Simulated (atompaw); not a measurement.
**LDA (PW92) PAW (atompaw) dataset for Sc, scalar-relativistic all-electron reference.**

atompaw 4.2.0.5 was run on this input:

```
Sc 21
LDA-PW scalarrelativistic loggrid 1500 logderivrange -6 5 276
4 4 3 0 0 0
4 0 0
4 1 0
3 2 1
0 0 0
c
c
c
v
c
v
v
v
2
2.25 2.10 2.05 1.70
y
-0.7
n
n
y
-0.8
n
custom polynom vanderbiltortho besselshape
bessel
2.25
2.25
2.00
2.25
2.25
2.25
PWSCFOUT
UPFDX 0.0125d0 UPFXMIN -7.d0 UPFZMESH 21.d0
END
```

Command:

```bash
atompaw < Sc.input > Sc.log
```

Output (summary file):

```
Completed calculations for Sc (AE)

 Exchange-correlation type: LDA, Perdew-Wang correlation

 Radial integration grid is logarithmic
 r0 =   3.8866614E-04 h =   8.1619889E-03   n =      1500 rmax =   8.0000000E+01

 Scalar relativistic calculation

 AEatom converged in  25 iterations
   nz     =  21.00
   delta  =       7.613891625433E-17

 All Electron Orbital energies:
  n  l      occupancy      energy
  1  0      2.0000000E+00 -3.2346352E+02
  2  0      2.0000000E+00 -3.5902980E+01
  3  0      2.0000000E+00 -5.1569043E+00
  4  0      0.0000000E+00 -1.1641066E+00
  2  1      6.0000000E+00 -2.9662445E+01
  3  1      6.0000000E+00 -3.5993199E+00
  4  1      0.0000000E+00 -8.5364638E-01
  3  2      1.0000000E+00 -1.3324381E+00

 Total energy
   Total                    :    -1523.16856171943414

 ---
 Completed calculations for Sc (SC)

 Exchange-correlation type: LDA, Perdew-Wang correlation

 Radial integration grid is logarithmic
 r0 =   3.8866614E-04 h =   8.1619889E-03   n =      1500 rmax =   8.0000000E+01

 Scalar relativistic calculation

 SCatom converged in   1 iterations
   nz     =  21.00
   delta  =       5.669437410073E-18

 Valence Electron Orbital energies:
  n  l      occupancy      energy
   4  0      0.0000000E+00 -1.1641066E+00
   3  1      6.0000000E+00 -3.5993199E+00
   4  1      0.0000000E+00 -8.5364638E-01
   3  2      1.0000000E+00 -1.3324381E+00

 Total energy
   Total                    :    -1523.16856171934933
   Valence                  :     -120.00841920824935

 PAW parameters:
       lmax =            2
         rc =    2.2593345868373551
        irc =         1063
   rc_shape =    2.1164979676054503
    rc_vloc =    2.0652934070126219
    rc_core =    1.7117353755408424
   Vloc: truncated form - Vps(r)=A.sin(qr)/r for r<rc
   Projector type: polynomial pseudization + Vanderbilt ortho.
   Bessel compensation charge shape zeroed at   2.1165E+00

 Number of basis functions     6
 No.   n  nodes  l      Energy         Cp coeff         Occ
  1    4    3    0   -0.1164107E+01 -0.1861723E+03  0.0000000E+00
  2  999    4    0   -0.7000000E+00  0.2806181E+02  0.0000000E+00
  3    3    1    1   -0.3599320E+01 -0.9716875E-01  0.6000000E+01
  4    4    2    1   -0.8536464E+00  0.3057001E+02  0.0000000E+00
  5    3    0    2   -0.1332438E+01  0.5492385E+03  0.1000000E+01
  6  999    1    2   -0.8000000E+00  0.3883325E+00  0.0000000E+00

 Eigenvalues of overlap operator (in the basis of projectors):
    1        4.15177508E-03
    2        1.61308811E+00
    3        6.06724741E+00
    4        1.80188701E+02
    5        4.62843542E+02
    6        1.23814934E+03

 Orbital leakage outside PAW augmentation regions
   orb  is_core?  %out_of_sphere
   1 0    T           0.00
   2 0    T           0.00
   3 0    T           1.07
   4 0    F          78.96
   2 1    T           0.00
   3 1    F           2.73
   4 1    F          88.40
   3 2    F          17.33

 Summary of PAW energies
   Total valence energy     :   -120.00836388409354
   Smooth energy            :     24.74361605958352
   One center               :   -144.75197994367707
   Smooth kinetic           :     14.23828345348623
   Vloc energy              :      6.15676760516565
   Smooth exch-corr         :     -5.34798308241918
   One-center xc            :    -68.17760425500425
```

Note: ghost state, extra bound levels that the all-electron valence spectrum of the same l lacks: s at -71.7 eV. A true bound ghost makes a file unfit for plane-wave use.

The run took about 1.6 s on one core of a shared server CPU.
